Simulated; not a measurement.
Results of a calculation; reference values are marked as such.
Mt, configuration [Rn] 5f13 6d8 7s2 (a chosen configuration; the ground configuration is not known). Code: a radial shooting solver on a logarithmic mesh with Libxc functionals. Model: scalar-relativistic Kohn-Sham, r2SCAN, spin-polarised, spherical densities, finite nucleus; open shells are filled with parallel spins first (spin-orbit coupling, left out, can overturn this in heavy ions); meta-GGA in the generalised Kohn-Sham scheme; Fermi nuclear charge, rms radius 6.02 fm (estimated from 0.836 A^(1/3) + 0.57 fm).

Radial electron density D(r) = 4 pi r^2 rho(r):

```
   r/bohr * D(r) (the largest magnitude, 225, reaches the edge; | marks zero)
0.0004619 |     *
 0.000631 |        *
 0.000862 |           *
 0.001178 |                *
 0.001609 |                     *
 0.002198 |                           *
 0.003003 |                                 *
 0.004135 |                                       *
 0.005649 |                                        *
 0.007718 |                                       *
  0.01054 |                                   *
   0.0144 |                                  *
  0.01968 |                                         *
  0.02688 |                                                    *
  0.03673 |                                                     *
  0.05018 |                                             *
  0.06855 |                                              *
  0.09365 |                                                      *
   0.1279 |                                           *
   0.1762 |                                     *
   0.2407 |                                        *
   0.3288 |                       *
   0.4492 |                *
   0.6137 |              *
   0.8384 |        *
    1.145 |    *
    1.565 |  *
    2.138 |*
    2.921 *
     3.99 *
    5.451 *
    7.447 *
```

D(r) has 5 maxima, at r = 0.00569, 0.0326, 0.0944, 0.222, 0.511 bohr, and minima at 0.0129, 0.0579, 0.161, 0.428 bohr, inside which lie 1.78, 10.60, 30.31, 62.84 electrons.

Run time: the calculation behind this needed 0.3 s of wall time on one thread (processor not recorded).
